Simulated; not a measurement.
## Relative stability

Two relaxed structures of C2H3OSi (charge -1), closed shell (PBE0-D4/def2-TZVPD; forces vanish, vibrations not checked).

A:

```xyz
7
angstrom
O -1.4267 -0.1794 -0.9485
C -0.4429 -0.5734 -0.0583
Si 0.3124 -1.7002 1.0012
C 0.6948 0.2253 0.3990
H -1.1975 0.7231 -1.1947
H 0.5311 1.0674 1.0915
H 1.5288 0.4372 -0.2903
```

B:

O1  (-1.380, 0.059, -1.370)
C2  (-0.517, -0.443, -0.429)
Si3  (-0.003, -1.778, 0.804)
C4  (0.625, -0.074, 0.099)
H5  (-0.997, 0.889, -1.684)
H6  (-0.827, -1.307, 2.062)
H7  (1.319, 0.761, 0.009)
(Å)

Computed with an electronic-structure code (basis: def2-TZVPPD); correlated methods freeze the cores. B3LYP uses VWN-RPA correlation.

(1) Which structure is lower at CCSD(T), and by how much? (An estimate is asked for; the value comes from the calculation.)

(2) Do the other methods give the same order? (Judge from chemistry; the calculation decides.)

T1 diagnostic: at most 0.017. The restricted Hartree–Fock reference is unstable towards an unrestricted one at one or more of these structures.

Answers

(1) Computed: A, by 5.6 kJ/mol (electronic energy, against the other). By their contacts, A is C₂H₃OSi ([OH][C]1[CH2][Si]1), total charge -1 and B is C₂H₃OSi ([OH][C]1[CH][SiH]1), total charge -1.

(2) Computed: Not all: B3LYP-D4, wB97M-V, HF, CCSD give the other order.

```
   method  E(B) − E(A) (kJ/mol)
   PBE-D4                   9.5
r2SCAN-D4                   5.8
  PBE0-D4                   2.8
 B3LYP-D4                  -2.9
  wB97M-V                  -6.1
       HF                 -36.8
      MP2                  16.3
     CCSD                  -2.8
  CCSD(T)                   5.6
```

Labels in which every atom is bracketed show which atoms are joined, not bond orders.

For scale, one of the runs: CCSD(T)/def2-TZVPPD, 213 basis functions, launched by `dft run in.yaml --threads 2 --pin off --events-out ev --progress --plain --max-ram 4352MiB`. Time: 68 s of wall clock on 2 CPU threads of an Arm Neoverse V2; the host was shared. Peak host memory: 3 GiB.
